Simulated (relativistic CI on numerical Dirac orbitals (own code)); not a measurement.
**Po XXIX: q coefficients**

Computed by Dirac-Coulomb-Breit CI, orbitals from a KLI potential per configuration, derivatives by finite differences, unscaled Slater integrals, QED left out (own radial code, finite nucleus).

Configuration list (outside the closed core [Ar] 3d10 4p6 4d10): 4s²4f¹⁰, 4s²4f⁹5s, 4s²4f⁸5s², 4s4f¹¹, 4f¹². Levels of other configurations are missing.

With x = (α/α₀)² − 1 an excitation energy changes as ω = ω₀ + qx; K = 2q/ω₀ is the relative enhancement. Terms are leading LS components, so labels can repeat.

Lowest level 4s²4f¹⁰ ⁵I8.

```tsv
Level	ω₀ (cm⁻¹)	q (cm⁻¹)	K
4s²4f¹⁰ ³G5	42209.6	-1242	-0.0588
4s²4f¹⁰ ⁵I7	43616.0	47030	2.16
4s²4f¹⁰ ³D2	51025.0	-4300	-0.169
4s²4f¹⁰ ⁵I6	52949.4	23680	0.894
4s²4f¹⁰ ⁵F4	69578.0	13930	0.401
4s²4f¹⁰ ³K8	73664.1	36740	0.998
4s²4f¹⁰ ³H4	74605.2	25030	0.671
4s²4f¹⁰ ⁵I5	76566.6	55890	1.46
4s²4f¹⁰ ⁵G6	84762.4	45890	1.08
4s²4f¹⁰ ⁵S2	86949.0	38500	0.886
4s²4f¹⁰ ³G4	88614.0	31010	0.7
4s²4f¹⁰ ⁵F3	91898.6	48200	1.05
4s²4f¹⁰ ³D1	94577.9	45850	0.97
4s²4f¹⁰ ³L9	96953.2	39200	0.809
4s²4f¹⁰ ⁵G5	98594.2	53400	1.08
4s²4f¹⁰ ³K7	103255.9	52260	1.01
4s²4f¹⁰ ³F2	105399.9	29350	0.557
4s²4f¹⁰ ⁵I4	110229.5	55120	1
4s²4f¹⁰ ³M10	114053.0	41260	0.724
4s²4f¹⁰ ⁵G3	114465.3	48200	0.842
4s²4f¹⁰ ³H6	115457.9	70340	1.22
4s²4f¹⁰ ³K6	123247.3	61570	0.999
4s²4f¹⁰ ⁵G5	123817.4	72040	1.16
```

At this charge energies of transitions that change n are usually good to better than 1 %, and those within a shell (Δn = 0) to a few per cent. Terms inside the open d or f shell come out too wide with unscaled integrals, by 10 to 20 % near the neutral atom and by less at high charge.
